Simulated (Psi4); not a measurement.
The Psi4 input:
```
memory 2 GB

molecule {
-1 1
C     0.09443537    0.09844229    0.10070566
H    -0.62720871   -0.62142525    0.62463322
H     0.66399153   -0.60849894   -0.59880803
H    -0.60339501    0.63927042   -0.63005917
}

set {
  basis sto-3g
  scf_type pk
  puream true
  d_convergence 1e-8
  dft_radial_points 99
  dft_spherical_points 590
}

energy('wb97x')
print_variables()
```

Task: What does this run give for the number of basis functions, total energy, nuclear repulsion energy?

Result: 
```yaml
number_of_basis_functions: 8
total_energy: -39.1359 Eh
nuclear_repulsion_energy: 9.2036 Eh
```

A gas-phase anion may not be bound at this level; its values then depend on the basis.
